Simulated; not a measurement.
One change: `[CH3][AlH][S]CF` becomes `FC[S][SnH3]`.

PBE0-D4/def2-TZVP geometries, multiplicity 1. Each molecule was computed in one conformer, which needn't be the lowest.

Elements past krypton have def2 core potentials.

```
                                          property  `[CH3][AlH][S]CF`
  size of the dipole moment (B3LYP/def2-TZVPP) / D               1.75
size of the dipole moment (ωB97M-V/def2-TZVPP) / D               1.78
              HOMO–LUMO gap (PBE0/def2-TZVPP) / eV               6.58
                LUMO energy (PBE0/def2-TZVPP) / eV              -1.05
                 LUMO energy (PBE/def2-TZVPP) / eV              -1.80
               LUMO energy (B3LYP/def2-TZVPP) / eV              -1.25
```

(1) Give the same properties after the change, and the shifts. (Best estimate.)

## Answers

(1) Computed: 
| property | `FC[S][SnH3]` | shift |
| --- | --- | --- |
| size of the dipole moment (B3LYP/def2-TZVPP) / D | 1.47 | -0.28 |
| size of the dipole moment (ωB97M-V/def2-TZVPP) / D | 1.51 | -0.27 |
| HOMO–LUMO gap (PBE0/def2-TZVPP) / eV | 6.65 | 0.07 |
| LUMO energy (PBE0/def2-TZVPP) / eV | -0.61 | 0.44 |
| LUMO energy (PBE/def2-TZVPP) / eV | -1.43 | 0.37 |
| LUMO energy (B3LYP/def2-TZVPP) / eV | -0.87 | 0.38 |

With PBE0 the HOMO rises by 0.37 eV and the LUMO rises by 0.44 eV, so the gap widens by about 0.07 eV. PBE moves the HOMO by 0.40 eV and ωB97M-V by 0.37 eV. Dipoles are sizes alone; their direction can turn.

B3LYP here is the variant with VWN-RPA as its local correlation; programs differ in this.

Positive LUMOs are unbound, so they and the gaps depend on the basis.

Wall times of runs on species here (9 to 11 atoms): PBE0-D4/def2-TZVPP single point (2 runs), 3 to 3.9 s each on 2 to 4 threads; wB97M-V/def2-TZVPP single point (2 runs), 11 to 14 s each on 2 to 4 threads; PBE0-D4/def2-TZVP relaxation (2 runs), 15 to 42 s each on 2 to 4 threads, plus one NVIDIA H100 GPU for one of the runs. They ran on AMD EPYC 7R13 or Arm Neoverse V1. The hosts and some GPUs were shared, so the times are rough. The program was a development build.
